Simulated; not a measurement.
Reactions of C2H9AlOSi (`C[O][Al]([CH3])[SiH3]`).

Calculated with an electronic-structure code (gas phase, PBE0-D4/def2-TZVP geometries, no zero-point term in ΔE). CBS: MP2 limit from def2 TZ/QZ plus the TZ coupled-cluster correction, frozen cores. This one scheme is used for every species. DFT in def2-TZVPP. B3LYP here is the variant with VWN-RPA as its local correlation; programs differ in this. Open shells (•) are unrestricted, without spin–orbit coupling. Elements past krypton have def2 core potentials. For In outer-core shells are correlated without core-valence functions, which leaves a few kJ/mol of doubt a bond. One conformer a species, not always the lowest.

```
                                                                                       reaction  B3LYP-D4 (kJ/mol)  B2PLYP (kJ/mol)  ωB97M-V (kJ/mol)
                                  `C[O][Al]([CH3])[SiH3]` + NH₃ → `C[O][Al]([NH2])[SiH3]` + CH₄                -99             -101               -95
     `C[O][Al]([CH3])[SiH3]` + `OB[SiH2][SiH2]F` → `[CH3][Al]([SiH3])[BH]O` + `CO[SiH2][SiH2]F`                 98               98                96
                                    `C[O][Al]([CH3])[SiH3]` + H–F → `C[O][Al]([F])[SiH3]` + CH₄               -197             -201              -192
        `C[O][Al]([CH3])[SiH3]` + `F[B](F)[AlH2]` → `F[B]([AlH2])[SiH3]` + `C[O][Al]([CH3])[F]`                 11               10                13
                                `C[O][Al]([CH3])[SiH3]` + H₂O → `[CH3][Al]([OH])[SiH3]` + CH₃OH                  0               -3                -2
                        `C[O][Al]([CH3])[SiH3]` + `OCCCO` → `[CH3][Al]([SiH3])[CH2]O` + `COCCO`                188              193               188
`C[O][Al]([CH3])[SiH3]` + `[OH][In]([Cl])[Cl]` → `C[O][In]([Cl])[Cl]` + `[CH3][Al]([OH])[SiH3]`                  4                3                 4
                     `C[O][Al]([CH3])[SiH3]` + `O[SiH3]` → `[CH3][Al]([SiH3])[O][SiH3]` + CH₃OH                -26              -25               -24
                                `C[O][Al]([CH3])[SiH3]` + H₂S → `[CH3][Al]([SiH3])[SH]` + CH₃OH                 22               22                19
                                         `C[O][Al]([CH3])[SiH3]` → `C[O][Al][CH3]`• + `[SiH3]`•                292              292               315
```

**Question.** Give the CCSD(T)/CBS values in the same order. (Best estimate.)

**Answer.** The program gave: -97, 94, -191, 9, 0, 192, 1, -27, 16, 313 kJ/mol.

Largest T1 diagnostic: 0.015, for `C[O][In]([Cl])[Cl]`.

Wall times of runs on species here (2 to 14 atoms): PBE0-D4/def2-TZVPP single point (26 runs), 0.15 to 4.7 s each on 2 to 4 threads; B3LYP-D4/def2-TZVPP single point (26 runs), 0.25 to 8 s each on 2 to 4 threads; B97M-V/def2-TZVPP single point (22 runs), 0.45 to 13 s each on 2 to 4 threads; PBE0-D4/def2-TZVP relaxation (26 runs), 0.6 s to 3.7 min each on 2 to 4 threads, plus one NVIDIA H100 GPU for one of the runs; CCSD(T)/def2-TZVPP single point (26 runs), 0.25 s to 13 min each on 2 to 4 threads, plus one NVIDIA H100 GPU for one of the runs; PBE0-D4/def2-TZVP vibrational analysis (22 runs), 0.8 s to 4.4 min each on 2 to 4 threads. They ran on various AMD EPYC, Arm Neoverse and Intel Xeon processors (where recorded). Some hosts and some GPUs were shared, and the program was a development build.
